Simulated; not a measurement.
Results of a calculation; reference values are marked as such.
All-electron atom: the copernicium ion Cn0.5+ in [Rn] 5f14 6d10 7s(up 1, down 0.5) (fractional occupations, a model configuration). Code: a radial shooting solver on a logarithmic mesh with Libxc functionals. Model: scalar-relativistic Kohn-Sham, SCAN, spin-polarised, spherical densities, finite nucleus; meta-GGA in the generalised Kohn-Sham scheme; Fermi nuclear charge, rms radius 6.07 fm (estimated from 0.836 A^(1/3) + 0.57 fm).

Normalised radial functions P(r) = r R(r), r in bohr:

```
   r/bohr * 6p down, o 7s up, + 7s down (the largest magnitude, 1.12, reaches the edge; | marks zero, & curves that meet)
0.0009719                             *&
 0.001131                             *&
 0.001328                             *&
 0.001546                             *o+
   0.0018                             * &
 0.002112                             * &
 0.002458                             |*&
 0.002862                             |*&
 0.003359                             |*&
  0.00391                             |*&
 0.004552                             |*&
 0.005342                             |&*
 0.006219                             |&*
 0.007298                             |&*
 0.008496                             &  *
  0.00989                             &  *
  0.01161                             &   *
  0.01351                            &|    *
  0.01573                            &|    *
  0.01846                           & |    *
  0.02149                           & |     *
  0.02502                           & |    *
  0.02936                           & |    *
  0.03418                           & |   *
  0.04011                            &| *
  0.04669                             &
  0.05436                          *  | &
  0.06379                       *     |  &
  0.07426                      *      |  &
  0.08645                     *       |  &
   0.1014                       *     | &
   0.1181                           * &
   0.1386                          &  |  *
   0.1613                         &   |      *
   0.1878                         &   |         *
   0.2204                          &  |         *
   0.2566                             o+   *
   0.2987                           * |   &
   0.3506                   *         |     &
   0.4081               *             |    &
   0.4751               *             | &
   0.5575                      *   &  |
   0.6491                      &      |   *
   0.7617                    &        |               *
   0.8867                      &      |                       *
    1.032                          &  |                          *
    1.211                             |   &                     *
     1.41                             |          &         *
    1.642                             |              &
    1.927                             |        *        &
    2.243                             |    *            &
    2.611                             |  *            &
    3.064                             |*          +o
    3.567                             *        &
    4.186                             *     &
    4.873                             *  &
    5.673                             * &
    6.658                             *&
    7.751                             &
```

6p down: eigenvalue -66.007 eV, 4 radial nodes at r = 0.0453, 0.128, 0.287, 0.615 bohr, <r> = 1.17 bohr, 90 % of the charge inside 1.67 bohr. 7s up: eigenvalue -13.731 eV, 6 radial nodes at r = 0.0101, 0.0446, 0.116, 0.251, 0.510, 1.10 bohr, <r> = 2.41 bohr, 90 % of the charge inside 3.50 bohr. 7s down: eigenvalue -13.585 eV, 6 radial nodes at r = 0.0101, 0.0446, 0.116, 0.251, 0.510, 1.10 bohr, <r> = 2.39 bohr, 90 % of the charge inside 3.47 bohr.

Cost: the calculation behind this needed 0.44 s of wall time on one thread (processor not recorded).
